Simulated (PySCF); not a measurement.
Molecule: `InChI=1S/C8H12/c1-5-7(3)8(4)6-2/h5H,1,3-4,6H2,2H3`.

Geometry (Å), atoms numbered from 1 in this order:
```xyz
20

C     1.8280   -0.3447   -1.3327
C     1.4609   -1.1571   -0.3490
C     0.5318   -0.8207    0.7227
C     0.1596   -1.7455    1.6098
C     0.0010    0.5615    0.8102
C     0.7932    1.5951    1.0531
C    -1.4796    0.7104    0.5928
C    -1.8316    0.5145   -0.8824
H     1.4577    0.6642   -1.4038
H     2.5140   -0.6619   -2.0997
H     1.8470   -2.1688   -0.3145
H    -0.5176   -1.5212    2.4163
H     0.5355   -2.7542    1.5670
H     0.4073    2.5983    1.1296
H     1.8538    1.4772    1.1992
H    -1.8039    1.7011    0.9162
H    -2.0095   -0.0380    1.1862
H    -2.9071    0.5882   -1.0289
H    -1.3464    1.2753   -1.4903
H    -1.4993   -0.4629   -1.2255
```

Frames of a GFN2-xTB Langevin trajectory at 200 K; GIAO PBE0/pcSseg-1 shieldings in PySCF, gas phase, non-relativistic; equivalent atoms averaged within each frame.

Referencing at the same level of theory: ¹³C (σ = 186.93 ppm) and ¹H (σ = 31.72 ppm) vs TMS. The references are static minima.

Problem. How do the shifts (ppm) fluctuate along the trajectory?

Solution. 
```tsv
time (fs)	C5	C3	C2	C1	C4	C6	C7	C8	H11	H9
250	162.5	157.4	150.0	127.1	126.2	123.3	43.7	17.6	7.37	6.38
425	161.1	155.2	148.5	125.6	118.1	120.7	35.4	16.3	6.97	6.52
625	170.7	159.5	142.1	132.0	121.1	120.8	36.9	11.8	6.52	5.39
800	157.6	165.9	150.3	127.0	128.8	121.7	40.3	18.4	6.96	5.96
1000	161.4	169.7	141.1	123.0	128.5	119.4	39.3	19.5	6.63	5.39
mean of frames	162.6	161.5	146.4	126.9	124.5	121.2	39.1	16.7	6.89	5.93
standard deviation	4.8	6.0	4.5	3.3	4.7	1.5	3.2	3.0	0.33	0.53
```

5 frames give an uncertainty of the mean of about the standard deviation over 2.2 at best, since frames this close in time may not be independent; classical motion lacks zero-point vibration, and the reference would need the same averaging.

Timing: 5 timed runs behind this (PBE0/pcSseg-1 NMR shielding; inputs of 20 atoms) took 27 to 36 s of wall time each (median 28 s), on one thread of Arm Neoverse V1. The hosts were shared, so the times are rough.
